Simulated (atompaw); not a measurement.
# oxygen PAW (atompaw): all-electron and pseudo phase curves

oxygen, PAW, made with atompaw 4.2.0.5 (PBE, non-relativistic). Core [He], reference 2s2 2p4. Waves: 2s (bound): rc 1.70 bohr; 2s channel at 2.5 Ry: rc 1.70 bohr; 2p (bound): rc 1.70 bohr; 2p channel at 0.4 Ry: rc 1.70 bohr. Local part: bessel scheme, radius 1.40 bohr. Core correction: smooth core density matched at 0.90 bohr. Augmentation charge: gaussian compensation charge, radius 1.45 bohr; PAW radius 1.70 bohr; waves and projectors: custom polynom vanderbiltortho.

The phase is arctan(r·u′/u) with u = r·R(r), unwrapped; energies in Ry, scanned from -4 to 5 Ry. A pole is an energy at which the radial function vanishes at the test radius. The pseudo phase is shifted by a multiple of π to meet the all-electron one at the reference energy, and phase errors are pseudo minus all-electron; the curves can meet again beyond the range given. Levels narrower than the energy grid can be missing from the lists of poles.

Q: For each channel, where are the poles, and over which energies does the pseudopotential scatter like the atom?

A:

```csv
channel,radius (bohr),reference energy (Ry),"poles, all-electron","poles, pseudo",unbroken range about the reference energy with phases within 0.05 rad,phase error 1 Ry above the reference energy (rad)
s,1.71,-1.76,-0.75,-0.75,the whole range,-0.000
p,1.71,-0.66,0.33,0.33,below 4.3,+0.000
```

Phases in the p channel:

| E (Ry) | all-electron | pseudo |
| --- | --- | --- |
| -4.00 | 1.251 | 1.251 |
| -3.76 | 1.237 | 1.237 |
| -3.52 | 1.221 | 1.222 |
| -3.28 | 1.203 | 1.204 |
| -3.04 | 1.181 | 1.182 |
| -2.80 | 1.155 | 1.155 |
| -2.56 | 1.122 | 1.123 |
| -2.32 | 1.080 | 1.080 |
| -2.08 | 1.023 | 1.023 |
| -1.84 | 0.942 | 0.942 |
| -1.60 | 0.817 | 0.817 |
| -1.36 | 0.606 | 0.606 |
| -1.12 | 0.224 | 0.224 |
| -0.88 | -0.367 | -0.367 |
| -0.64 | -0.897 | -0.897 |
| -0.40 | -1.207 | -1.207 |
| -0.16 | -1.382 | -1.382 |
| 0.08 | -1.492 | -1.492 |
| 0.32 | -1.568 | -1.568 |
| 0.56 | -1.625 | -1.625 |
| 0.80 | -1.671 | -1.671 |
| 1.04 | -1.711 | -1.711 |
| 1.28 | -1.746 | -1.746 |
| 1.52 | -1.780 | -1.780 |
| 1.76 | -1.813 | -1.813 |
| 2.00 | -1.847 | -1.847 |
| 2.24 | -1.883 | -1.882 |
| 2.48 | -1.922 | -1.920 |
| 2.72 | -1.965 | -1.963 |
| 2.96 | -2.015 | -2.011 |
| 3.20 | -2.075 | -2.068 |
| 3.44 | -2.147 | -2.137 |
| 3.68 | -2.237 | -2.222 |
| 3.92 | -2.353 | -2.328 |
| 4.16 | -2.502 | -2.465 |
| 4.40 | -2.696 | -2.639 |
| 4.64 | -2.938 | -2.857 |
| 4.88 | -3.214 | -3.111 |

Cost: the atompaw run behind this took 0.51 s on one thread (processor not recorded).
